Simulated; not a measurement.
All-electron atom: Lr31+ in [Xe] 4f14 5d4. Calculated with a radial shooting solver on a logarithmic mesh with Libxc functionals: scalar-relativistic Kohn-Sham, PBE, spin-polarised, spherical densities, finite nucleus; open shells are filled with parallel spins first (spin-orbit coupling, left out, can overturn this in heavy ions); Fermi nuclear charge, rms radius 5.95 fm (estimated from 0.836 A^(1/3) + 0.57 fm).

X-ray form factor f0, the Fourier transform of the density (f0(0) = 72):

| sin(theta)/lambda (1/angstrom) | f0 (electrons) |
|---|---|
| 0.05 | 71.857 |
| 0.1 | 71.430 |
| 0.15 | 70.729 |
| 0.2 | 69.770 |
| 0.25 | 68.574 |
| 0.3 | 67.167 |
| 0.4 | 63.835 |
| 0.5 | 60.024 |
| 0.6 | 55.983 |
| 0.8 | 48.025 |
| 1 | 41.060 |
| 1.25 | 34.135 |
| 1.5 | 28.801 |
| 2 | 21.132 |

Time and hardware: the calculation behind this took 0.3 s of wall time on one thread (processor not recorded).
